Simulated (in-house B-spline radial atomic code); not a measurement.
Ionising the mendelevium ion Md⁸⁺ with different functionals

Computed with a B-spline radial code for spherical atoms: scalar-relativistic (spin-free X2C) Hamiltonian, Fermi nucleus of rms radius 5.89206 fm, spin-polarised at highest spin, spherical fractional occupations for the functionals, and exact exchange of hybrids averaged over the configuration. The ionisation energy is the difference of two self-consistent energies, [Rn] 5f7 → [Rn] 5f6, without Breit or QED terms; ε is the level of the shell that loses the electron (its least bound occupied spin orbital). There is no spin-orbit coupling in this Hamiltonian.

| method | rung | ΔSCF (eV) | -ε(5f) (eV) |
| --- | --- | --- | --- |
| PBE0 | global hybrid | 145.15 | 137.53 |
| B3LYP | global hybrid | 144.93 | 136.64 |
| TPSSh | global hybrid | 145.11 | 135.51 |
| BHandHLYP | global hybrid | 144.88 | 140.56 |
| r2SCAN0 | global hybrid | 145.81 | 138.23 |
| B97-1 | global hybrid | 144.97 | 136.81 |
| HSE06 | range-separated hybrid | 145.13 | 137.08 |
| wB97X | range-separated hybrid | 144.88 | 139.70 |
| CAM-B3LYP | range-separated hybrid | 144.84 | 138.61 |
| LC-wPBE | range-separated hybrid | 144.92 | 139.60 |

Question: Among the functionals, which spreads more, the ΔSCF values or the orbital energies?

Answer: The orbital energies: ΔSCF values span about 0.97 eV and the orbital energies 5.05 eV; here energy differences depend much less on the functional than eigenvalues do.

Question: How do they compare with the NIST value?

Answer: NIST lists 144 eV ± 2.2 (tabulated theory, ground level to ground level). Errors run from +0.94 to +1.91 eV; all lie within about twice that uncertainty, so the table can't rank the methods.

Timing: 10 timed runs behind this took 0.63 to 5.1 s of wall time each (median 1.4 s), on one thread (processor not recorded).
